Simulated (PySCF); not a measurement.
Intended: H6BN, charge +1, doublet, at a GFN2-xTB geometry (a state made from the parent by changing its charge; the spin is typed, not shown lowest), MP2/STO-3G (PySCF).

PySCF was given this input:
```python
from pyscf import gto, scf, mp

mol = gto.Mole()
mol.atom = '''
    B    -0.85103693    0.06096459   -0.05926607
    N     0.70400636   -0.07680200    0.02198812
    H    -1.31066910   -0.65817881   -0.86241623
    H    -1.21010950    1.21525847   -0.09762284
    H    -1.37179730    0.05664760    1.03233308
    H     0.95897137   -1.04341522    0.24745522
    H     1.13876401    0.53781366    0.71440043
    H     1.12198069    0.12466532   -0.89173616
'''
mol.basis = 'sto-3g'
mol.charge = 1
mol.spin = 1
mol.verbose = 4
mol.build()

mf = scf.UHF(mol)
mf.max_cycle = 2
mf.kernel()

pt = mp.MP2(mf)
pt.kernel()
print('E(MP2) = %.10f' % pt.e_tot)
```

Output, abridged:

```
[INPUT]  6 H      0.958971370000  -1.043415220000   0.247455220000 AA    1.812193250599  -1.971769000003   0.467622593894 Bohr   0.0
[INPUT]  7 H      1.138764010000   0.537813660000   0.714400430000 AA    2.151952099411   1.016320523450   1.350021155972 Bohr   0.0
[INPUT]  8 H      1.121980690000   0.124665320000  -0.891736160000 AA    2.120236221151   0.235583312031  -1.685137117771 Bohr   0.0

nuclear repulsion = 41.3730393127806
number of shells = 12
number of NR pGTOs = 48
number of NR cGTOs = 16
basis = sto-3g
ecp = {}

******** <class 'pyscf.scf.uhf.UHF'> ********
method = UHF
initial guess = minao
damping factor = 0
level_shift factor = 0
DIIS = <class 'pyscf.scf.diis.CDIIS'>
diis_start_cycle = 1
diis_space = 8
diis_damp = 0
SCF conv_tol = 1e-09
SCF conv_tol_grad = None
SCF max_cycles = 2
direct_scf = True
direct_scf_tol = 1e-13
number electrons alpha = 9  beta = 8
Set gradient conv threshold to 3.16228e-05
init E= -81.6646164074591

cycle= 1 E= -81.2837671243022  delta_E= 0.381  |g|= 0.171  |ddm|=    2
cycle= 2 E= -81.3099661773524  delta_E= -0.0262  |g|= 0.049  |ddm|= 0.269
SCF not converged.
SCF energy = -81.3099661773524 after 2 cycles  <S^2> = 0.75253944  2S+1 = 2.0025378

******** <class 'pyscf.mp.ump2.UMP2'> ********
nocc = (np.int64(9), np.int64(8)), nmo = (16, 16)
Init E(MP2) = -0.0962924697746967
cycle = 1  E_corr(MP2) = -0.0962898855068136  dE = 2.58426788e-06  norm(t2) = 0.00171845
cycle = 2  E_corr(MP2) = -0.096296004411773  dE = -6.11890496e-06  norm(t2) = 2.405e-05
cycle = 3  E_corr(MP2) = -0.0962960196432107  dE = -1.52314377e-08  norm(t2) = 4.23839e-07
E(UMP2) = -81.4062621969956  E_corr = -0.0962960196432107
E(SCS-UMP2) = -81.4169613068649  E_corr = -0.106995129512533
E_corr(same-spin) = -0.00987703160690794
E_corr(oppo-spin) = -0.0864189880363028
E(MP2) = -81.4062621970
```

Task: Find the mistake and give the fix.

Result: The correlated step ran on an unconverged SCF. The run doesn't converge: `SCF not converged.`. Mend: converge the SCF first.
```diff
 mf = scf.UHF(mol)
-mf.max_cycle = 2
 mf.kernel()
```
The mended run converges to -81.40831 Eh.
